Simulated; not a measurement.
The numbers below are computed, except where a source is named.
Sg II, configuration [Rn] 5f14 6d3 7s2 (the NIST ground configuration). Level of theory: scalar-relativistic Kohn-Sham, PBE, spin-polarised, spherical densities, point nucleus; open shells are filled with parallel spins first (spin-orbit coupling, left out, can overturn this in heavy ions) (a radial shooting solver on a logarithmic mesh with Libxc functionals).

Unscreened Slater integrals over Kohn-Sham orbitals (eV). They are taken over the spin-up orbitals.

| integral | value |
|---|---|
| F0(6d,6d) | 11.510 |
| F2(6d,6d) | 6.0381 |
| F4(6d,6d) | 3.9917 |
| F0(6d,7s) | 9.8312 |
| G2(6d,7s) | 3.8240 |
| F0(6d,5f) | 14.572 |
| F2(6d,5f) | 4.1312 |
| F4(6d,5f) | 2.0355 |
| G1(6d,5f) | 1.6786 |
| G3(6d,5f) | 1.3840 |
| G5(6d,5f) | 1.0796 |
| F0(6d,6p) | 13.590 |
| F2(6d,6p) | 6.3463 |
| G1(6d,6p) | 6.8898 |
| G3(6d,6p) | 4.3069 |
| F0(7s,7s) | 8.9179 |
| F0(7s,5f) | 11.344 |
| G3(7s,5f) | 0.53249 |
| F0(7s,6p) | 10.828 |
| G1(7s,6p) | 1.2663 |
| F0(5f,5f) | 28.542 |
| F2(5f,5f) | 14.350 |
| F4(5f,5f) | 9.4693 |
| F6(5f,5f) | 6.9956 |
| F0(5f,6p) | 20.820 |
| F2(5f,6p) | 8.5913 |
| G2(5f,6p) | 4.7388 |
| G4(5f,6p) | 3.6336 |
| F0(6p,6p) | 17.875 |
| F2(6p,6p) | 9.7827 |

Derived for the open shells (J is the average intra-shell exchange parameter used in DFT+U). 6d: Racah B = F2/49 - 5 F4/441 = 0.07797 eV, C = 35 F4/441 = 0.3168 eV, C/B = 4.06, F4/F2 = 0.661, J = (F2 + F4)/14 = 0.7164 eV.

Cost: the run behind this needed 0.55 s on one thread (processor not recorded).
